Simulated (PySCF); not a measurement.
**Bond length, frequency and bond energy of FrB by level of theory**

State: ³Π (triplet), unpaired electrons σ ↑, π ↑. Set-up: basis Fr cc-pVTZ-X2C, B cc-pVTZ-DK; spin-free X2C with a Gaussian nucleus; PySCF 2.14. De refers to Fr + B in their high-spin ground configurations, without counterpoise correction. The functionals are run spin-unrestricted. A positive dipole means Fr(−)B(+).

```csv
Level,Re (Å),ωe (cm⁻¹),De (eV),μ (D)
UHF,3.249,233,0.286,-10.93
UHF-MP2,3.085,248,0.71,n/a
UHF-SCS-MP2,3.106,246,0.59,n/a
UHF-CCSD,3.116,237,0.65,n/a
UHF-CCSD(T),3.110,235,0.71,n/a
PBE,3.154,213,1.10,-6.57
PBEsol,3.105,224,1.19,-6.54
r²SCAN,3.144,221,1.14,-7.60
B3LYP,3.205,206,0.80,-7.16
PBE0,3.138,228,0.97,-7.76
BHandHLYP,3.182,223,0.64,-8.61
CAM-B3LYP,3.156,229,0.75,-8.65
B2PLYP,3.162,220,0.72,-8.72
```

Question: Which functional lies closest to UHF-CCSD(T) in De, which farthest, and by how much do they differ from it?

Answer: Closest is B2PLYP (+5.2 pm in Re, -6.4 % in ωe, +0.01 eV in De against UHF-CCSD(T) in the same basis), farthest PBEsol (-0.5 pm in Re, -4.7 % in ωe, +0.48 eV in De). CCSD(T) converges more slowly with the basis than the functionals do and binds too weakly in this one, so the order can change at the basis-set limit.

Question: What does the step from GGA to meta-GGA do here, going from PBE to r²SCAN?

Answer: r²SCAN less PBE: -1.0 pm in Re, +3.8 % in ωe, +0.04 eV in De. 

Question: What does the triples do here, going from UHF-CCSD to UHF-CCSD(T)?

Answer: UHF-CCSD(T) less UHF-CCSD: -0.6 pm in Re, -0.8 % in ωe, +0.06 eV in De. Correlation nearly always deepens the well. The bond shortens, as in weak, metallic or heavy-atom bonds, where dispersion and the correlation of outer-core electrons pull the atoms together.

Correlated steps freeze 35 core orbitals. Spin–orbit coupling is left out, which matters for elements this heavy, above all for dissociation energies. B2PLYP dipoles, levels and charges come from its SCF part alone. The state is the lowest determinant that a PBE0 search found; another state may lie lower at other levels.

The whole job (state search and all levels along the bond) took about 28 min on 2 threads of Arm Neoverse V2 (shared host), peak memory 4.8 GiB.
